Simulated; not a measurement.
The same group exchange along the group O, S, Se.

Gas-phase electronic energies from the program, PBE0-D4/def2-TZVP geometries. CBS: MP2 limit from def2 TZ/QZ plus the TZ coupled-cluster correction, frozen cores. This one scheme is used for every species. DFT in def2-TZVPP. For Se outer-core shells are correlated without core-valence functions, which leaves a few kJ/mol of doubt a bond. Scalar relativity is left out up to krypton. Each species was taken in one conformer, which may not be the lowest.

| reaction | CCSD(T)/CBS(def2) (kJ/mol) |
| --- | --- |
| `C[SiH](O)F` + `[ZnH2]` → `C[SiH](F)[ZnH]` + H₂O | 107 |
| `C[SiH](F)S` + `[ZnH2]` → `C[SiH](F)[ZnH]` + H₂S | ? |
| `C[SiH](F)[SeH]` + `[ZnH2]` → `C[SiH](F)[ZnH]` + H₂Se | 66 |

Fill in the missing values. (An estimate is asked.)

The calculation gave: `C[SiH](F)S` + `[ZnH2]` → `C[SiH](F)[ZnH]` + H₂S: +62.8 kJ/mol.

Largest T1 diagnostic: 0.016, for `[ZnH2]`.

Wall-clock times of runs on species here: CCSD(T)/def2-TZVPP single point (6 runs), 0.3 s to 2 min each. They ran on 2 to 4 threads of AMD EPYC 7R13 or Arm Neoverse V2 (where recorded). Some shared hosts; development build.
